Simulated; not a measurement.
The hassium ion Hs3+, configuration [Rn] 5f14 6d4 7s1. Calculated with a radial shooting solver on a logarithmic mesh with Libxc functionals: Dirac Kohn-Sham, exchange-only PBE, spin-unpolarised, spherical densities, finite nucleus; open shells fill j = l - 1/2 first; Fermi nuclear charge, rms radius 5.97 fm (estimated from 0.836 A^(1/3) + 0.57 fm).

X-ray form factor f0, the Fourier transform of the density (f0(0) = 105):

sin(theta)/lambda (1/angstrom)  f0 (electrons)
0.05                                   104.004
0.1                                    101.233
0.15                                    97.214
0.2                                     92.532
0.25                                    87.647
0.3                                     82.841
0.4                                     73.962
0.5                                     66.308
0.6                                     59.857
0.8                                     49.920
1                                       42.800
1.25                                    36.312
1.5                                     31.309
2                                       23.476

Time and hardware: the run behind this needed 0.19 s of wall time on one thread (processor not recorded).
